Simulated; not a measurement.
Consider the isomerisation: `C[SiH](F)OCF` → `CC(O)(F)[SiH2]F`.

Computed with an electronic-structure code on PBE0-D4/def2-TZVP structures; ΔE is electronic, products minus reactants. CCSD(T)/CBS adds triple-zeta CCSD(T) − MP2 to the extrapolated MP2 energy (def2 sets, frozen cores). One conformer a species, not always the lowest.

| level | ΔE (kJ/mol) |
| --- | --- |
| SCS-MP2/def2-TZVPP | 169.3 |
| HF/CBS(def2) | 185.3 |

Task: What does CCSD(T)/CBS give? (An estimate is asked.)

Result: Computed: +164.1 kJ/mol. The listed levels differ from it by 5.2, 21.2 kJ/mol.

Largest T1 diagnostic among the species: 0.012.

In def2-TZVPP, CCSD(T) changes the Hartree–Fock value by −19.0 kJ/mol (the triples alone add −3.3 kJ/mol) and MP2 changes it by −14.5 kJ/mol. From PBE to PBE0 (25 % exact exchange), in def2-TZVPP and without D4, ΔE moves by +8.5 kJ/mol.

CCSD(T)/CBS has its own doubt, a few kJ/mol and more with outer-core shells, so smaller differences from it don't rank the levels.

Wall times of runs on species here (12 atoms): PBE0-D4/def2-TZVPP single point (2 runs), 2.8 to 3.1 s each; CCSD(T)/def2-TZVPP single point (2 runs), 4.9 to 6.9 min each. They ran on 4 threads of Arm Neoverse V2. The hosts were shared with other jobs. The program was a development build.
